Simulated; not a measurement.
Results of a calculation; reference values are marked as such.
Species: Co5+. Configuration: [Ar] 3d4. Level of theory: scalar-relativistic Kohn-Sham, exchange-only r2SCAN, spin-polarised, spherical densities, finite nucleus; open shells are filled with parallel spins first; meta-GGA in the generalised Kohn-Sham scheme; Fermi nuclear charge, rms radius 3.7875 fm (a radial shooting solver on a logarithmic mesh with Libxc functionals).

Normalised radial functions P(r) = r R(r), r in bohr:

```
   r/bohr * 3p up, o 3d up, + 3d down (the largest magnitude, 1.21, reaches the edge; | marks zero, & curves that meet)
 0.005348                             &
 0.006744                             &
 0.008573                             &
  0.01081                             &*
  0.01363                             &*
  0.01733                             &*
  0.02186                             & *
  0.02757                             &  *
  0.03505                             &   *
   0.0442                             &     *
  0.05574                             |&      *
  0.07085                             |&        *
  0.08936                             | &         *
   0.1127                             |  &          *
   0.1433                             |    &         *
   0.1807                             |      &     *
   0.2278                             |       * +o
   0.2896                            *|             +o
   0.3653                  *          |                 +o
   0.4606         *                   |                     &
   0.5856  *                          |                       &
   0.7385  *                          |                       &
   0.9314       *                     |                    &
    1.184               *             |              o+
    1.493                      *      |         &
    1.883                          *  |    o+
    2.394                            *| &
    3.019                             *&
```

3p up: eigenvalue -153.37 eV, 1 radial node at r = 0.284 bohr, <r> = 0.774 bohr, 90 % of the charge inside 1.18 bohr. 3d up: eigenvalue -90.801 eV, 0 radial nodes, <r> = 0.822 bohr, 90 % of the charge inside 1.33 bohr. 3d down (empty): eigenvalue -82.416 eV, 0 radial nodes, <r> = 0.840 bohr, 90 % of the charge inside 1.37 bohr.

Cost: the run behind this took 0.14 s of wall time on one thread (processor not recorded).
